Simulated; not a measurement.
Reactions of `FC[S][SnH2][Cl]`.

Calculated with an electronic-structure code (gas phase, PBE0-D4/def2-TZVP geometries, no zero-point term in ΔE). CBS: MP2 limit from def2 TZ/QZ plus the TZ coupled-cluster correction, frozen cores. This one scheme is used for every species, atoms too. Functionals use def2-TZVPP. B3LYP here is the variant with VWN-RPA as its local correlation; programs differ in this. No spin–orbit coupling; open shells (•) take unrestricted orbitals. Spin–orbit coupling would lower the free atoms: a little for C, Cl, F, S; strongly for Sn. def2 core potentials past Kr. Bonds to I, Se, Sn are less sure, by a few kJ/mol each and by 10 to 20 or more in all where they break to atoms, as the def2 sets lack core-valence functions. Scalar relativity is left out up to krypton. One conformer a species, not always the lowest.

```json
{"reaction": "`FC[S][SnH2][Cl]` + `C=C(O)C#N` → `N#[C][SnH2][Cl]` + `C=C(O)SCF`", "B3LYP-D4 (kJ/mol)": "64", "B2PLYP (kJ/mol)": "57", "CCSD(T)/CBS(def2) (kJ/mol)": "55"}
{"reaction": "`FC[S][SnH2][Cl]` + H₂ → `C[S][SnH2][Cl]` + H–F", "B3LYP-D4 (kJ/mol)": "-94", "B2PLYP (kJ/mol)": "-100", "CCSD(T)/CBS(def2) (kJ/mol)": "-108"}
{"reaction": "`FC[S][SnH2][Cl]` → `C[S][SnH]([F])[Cl]`", "B3LYP-D4 (kJ/mol)": "-140", "B2PLYP (kJ/mol)": "-144", "CCSD(T)/CBS(def2) (kJ/mol)": "-148"}
{"reaction": "`FC[S][SnH2][Cl]` + H₂Se → `[Cl][SnH2][SeH]` + `FCS`", "B3LYP-D4 (kJ/mol)": "-17", "B2PLYP (kJ/mol)": "-21", "CCSD(T)/CBS(def2) (kJ/mol)": "-19"}
{"reaction": "`FC[S][SnH2][Cl]` + silanol → `[SiH3][O][SnH2][Cl]` + `FCS`", "B3LYP-D4 (kJ/mol)": "21", "B2PLYP (kJ/mol)": "18", "CCSD(T)/CBS(def2) (kJ/mol)": "20"}
{"reaction": "`FC[S][SnH2][Cl]` + HI → `[Cl][SnH2][I]` + `FCS`", "B3LYP-D4 (kJ/mol)": "-47", "B2PLYP (kJ/mol)": "-50", "CCSD(T)/CBS(def2) (kJ/mol)": "-50"}
{"reaction": "`FC[S][SnH2][Cl]` → C• + Cl• + F• + 4 H• + S• + Sn•", "B3LYP-D4 (kJ/mol)": "2732", "B2PLYP (kJ/mol)": "2698", "CCSD(T)/CBS(def2) (kJ/mol)": "2773"}
{"reaction": "`FC[S][SnH2][Cl]` + `[OH][AlH][OH]` → `[OH][AlH][O]CF` + `[SH][SnH2][Cl]`", "B3LYP-D4 (kJ/mol)": "-6", "B2PLYP (kJ/mol)": "-8", "CCSD(T)/CBS(def2) (kJ/mol)": "0"}
{"reaction": "`FC[S][SnH2][Cl]` → `[CH]F` + `[SH][SnH2][Cl]`", "B3LYP-D4 (kJ/mol)": "358", "B2PLYP (kJ/mol)": "353", "CCSD(T)/CBS(def2) (kJ/mol)": "357"}
{"reaction": "`FC[S][SnH2][Cl]` + H₂S → `[SH][SnH2][Cl]` + `FCS`", "B3LYP-D4 (kJ/mol)": "0", "B2PLYP (kJ/mol)": "-4", "CCSD(T)/CBS(def2) (kJ/mol)": "1"}
```

Largest T1 diagnostic: 0.018, for `[CH]F`.

Wall times of runs on species here (2 to 11 atoms): PBE0-D4/def2-TZVPP single point (20 runs), 0.05 to 7 s each on 2 to 4 threads; B3LYP-D4/def2-TZVPP single point (20 runs), 0.1 to 11 s each on 2 to 4 threads; PBE0-D4/def2-TZVP relaxation (20 runs), 0.15 to 91 s each on 2 to 4 threads; CCSD(T)/def2-TZVPP single point (20 runs), 0.1 s to 8 min each on 2 to 4 threads, plus one NVIDIA H100 GPU for one of the runs; PBE0-D4/def2-TZVP vibrational analysis (18 runs), 0.15 s to 5.9 min each on 2 to 4 threads. They ran on various AMD EPYC, Arm Neoverse and Intel Xeon processors (where recorded). Some hosts and some GPUs were shared with other jobs. The program was a development build.
